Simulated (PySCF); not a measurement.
Quadrupole couplings in SMILES [cH]12->[Ba+2]3456789(<-[cH]1[cH]->3[cH-]->4[cH]->52)<-[cH]1[cH]->6[cH]->7[cH-]->8[cH]->91, C10H10Ba

Geometry:
| atom | x (Å) | y (Å) | z (Å) |
| --- | --- | --- | --- |
| Ba1 | 0.957 | -0.012 | 0.004 |
| C2 | -0.926 | 0.516 | 2.018 |
| C3 | 0.102 | 1.184 | 2.719 |
| C4 | 0.946 | 0.218 | 3.283 |
| C5 | 0.452 | -1.052 | 2.951 |
| C6 | -0.702 | -0.887 | 2.165 |
| H7 | -1.852 | 0.968 | 1.671 |
| H8 | 0.145 | 2.255 | 2.902 |
| H9 | 1.776 | 0.418 | 3.954 |
| H10 | 0.826 | -1.999 | 3.331 |
| H11 | -1.425 | -1.664 | 1.926 |
| C12 | -0.963 | -0.348 | -2.007 |
| C13 | -0.023 | -1.194 | -2.640 |
| C14 | 0.951 | -0.389 | -3.245 |
| C15 | 0.628 | 0.955 | -3.004 |
| C16 | -0.548 | 0.998 | -2.238 |
| H17 | -1.947 | -0.648 | -1.655 |
| H18 | -0.127 | -2.270 | -2.761 |
| H19 | 1.756 | -0.742 | -3.884 |
| H20 | 1.134 | 1.816 | -3.433 |
| H21 | -1.159 | 1.880 | -2.058 |

Calculated values (PySCF integrals, density fitting): field gradients with picture change, PBE/pcSseg-1 (x2c-TZVPall-2c with s functions decontracted on Ba), 2c X2C, spin–orbit coupling included (SNSO), isolated molecule, Gaussian nuclear model, structure from GFN1-xTB.

Quadrupole moments (barn): 137Ba 0.245.

(1) Give Vzz, the asymmetry η and eQq/h.

(2) What do the heavy atoms' gradients become without picture change?

## Answers

(1) 
| nucleus | atoms | Vzz (au) | η | eQq/h (MHz) |
| --- | --- | --- | --- | --- |
| 137Ba | Ba1 | -1.317 | 0.49 | -75.8 |

(2) 
```tsv
atoms	with picture change	without
Ba1	-1.317	-1.387
```

Vzz in au. Without picture change the untransformed operator acts on decoupled orbitals, whose amplitude near the nucleus is too large.

Time and hardware: the PySCF run behind this (21 atoms in its input) took 21 min on one thread of Intel Xeon at 2.5 GHz, with a peak memory of 2 GiB. The host was shared, so the time is rough.
